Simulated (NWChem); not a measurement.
|  | SMILES | formula | geometry optimised at |
|---|---|---|---|
| A | CC1=COC1 | C4H6O | B3LYP/6-31G* (spherical d) |
| B | [ZrH4] | ZrH4 | PBE0/def2-SVP |
| C | C=CCC=O | C4H6O | B3LYP/6-31G* (spherical d) |
| D | [SiH3]Cl | SiH3Cl | PBE0/def2-SVP |

### Question
Rank by dipole moment, lowest first, as NWChem gives it at r2SCAN/def2-SVP; def2 core potentials past Kr. Flexible species stand in one conformer each, which need not be the lowest.

### Answer
B (0.00 D), D (1.37 D), A (1.72 D), C (2.49 D)
